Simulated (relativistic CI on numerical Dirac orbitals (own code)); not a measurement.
# Radial parameters of Cm LXII

Calculated at this level of theory: Dirac-Coulomb-Breit CI, KLI orbitals optimised for each configuration, QED by a radiative potential, unscaled Slater integrals (own radial code, finite nucleus).

Slater integrals F^k, G^k are unscaled and averaged over j, outside the closed core [Ar] 3d10; ζ comes from projecting the Hamiltonian with its Breit term on Σ l·s of the shell.

- 4s²4p⁵: ζ(4p) = 2.0715e+06 cm⁻¹; <r>(4p) = 0.2837, <r^2>(4p) = 0.09155 (bohr units).
- 4s²4p⁴4d: F^2(4p,4p) = 352990, ζ(4p) = 2.0733e+06, F^2(4p,4d) = 349480, G^1(4p,4d) = 427400, G^3(4p,4d) = 274840, ζ(4d) = 248060 cm⁻¹; <r>(4p) = 0.2837, <r^2>(4p) = 0.09156, <r>(4d) = 0.2823, <r^2>(4d) = 0.09132 (bohr units).
- 4s²4p⁴4f: F^2(4p,4p) = 352840, ζ(4p) = 2.0691e+06, F^2(4p,4f) = 358380, G^2(4p,4f) = 264680, G^4(4p,4f) = 199140, ζ(4f) = 53140 cm⁻¹; <r>(4p) = 0.2838, <r^2>(4p) = 0.09165, <r>(4f) = 0.2571, <r^2>(4f) = 0.07427 (bohr units).

Averages of the first 10 configurations, taken without configuration mixing, which lowers the lowest level and can move excited configurations by several eV; other configurations of the list can lie among them:

```
Configuration  Parity  States  Average energy above the lowest level (eV)
       4s²4p⁵     odd       6                                       129.9
     4s²4p⁴4d    even     150                                       546.5
        4s4p⁶    even       2                                       571.1
     4s²4p⁴4f     odd     210                                       866.3
      4s4p⁵4d     odd     120                                       980.8
      4s4p⁵4f    even     168                                      1300.9
   4s²4p³4d4f    even    2800                                      1284.1
     4s4p⁴4d²    even    1350                                      1395.2
        4p⁶4d    even      10                                      1431.1
        4p⁶4f     odd      14                                      1751.4
```

The calculation behind this needed 1.9 s of wall time on one thread of Intel Xeon Platinum 8375C (Ice Lake). The host was shared with other jobs, which can slow a run.
